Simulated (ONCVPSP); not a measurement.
nobelium: ONCV pseudisation with PBE, fully relativistic reference atom.

```json
{
  "Element": "No (Z = 102)",
  "Generator": "ONCVPSP 4.0.1",
  "Type": "optimised norm-conserving Vanderbilt (ONCV)",
  "Functional": "PBE",
  "Relativity": "fully relativistic",
  "Frozen core": "[Xe] 4f14 5d10",
  "Valence charge": "24",
  "Reference configuration": "5f14 6s2 6p6 7s2",
  "Partial waves": "6s+7s: rc 1.80 bohr, ncon 3, nbas 6, qcut 7.3 1/bohr, 2 projectors; 6p: rc 2.35 bohr, ncon 4, nbas 8, qcut 6.6 1/bohr, 3 projectors, debl 1.5 Ha; d scattering state at 0.14 Ha: rc 2.10 bohr, ncon 3, nbas 6, qcut 5.3 1/bohr, 2 projectors, debl 0.4 Ha; 5f: rc 1.50 bohr, ncon 4, nbas 8, qcut 11.8 1/bohr, 3 projectors, debl 2.2 Ha",
  "Local potential": "polynomial inside 1.40 bohr (lpopt 5, dvloc0 1 Ha)",
  "Core correction": "none"
}
```

Open shells are filled in proportion to 2j + 1.

In the d channel the program set the typed energies aside and used 0.050, 0.450 Ha (j = l + 1/2; the other j can differ).

All-electron outer shells of the reference configuration (PBE, scalar-relativistic, ld1.x):

| shell | level (eV) | outermost node (bohr) | outermost maximum (bohr) |
| --- | --- | --- | --- |
| 6s | -64.01 | 0.64 | 1.09 |
| 6p | -25.60 | 0.73 | 1.35 |
| 5f | -5.78 | 0.36 | 0.79 |
| 7s | -4.13 | 1.45 | 3.12 |

What the tests gave:

* Cutoffs needed: 56 Ha and 62 Ha (the cutoffs (Ha) at which the residual kinetic energy of the hardest occupied pseudo-wave falls to 1 and 0.1 mHa per electron)
* Ghost test: no bound ghost flagged; GHOST(+) flagged for s at 91.2 eV, p3/2 at 260.7 eV
* Configuration tests: 1 of 4 tests not solved or not reliable

Generation and tests took about 18 s on one core of a shared server CPU.
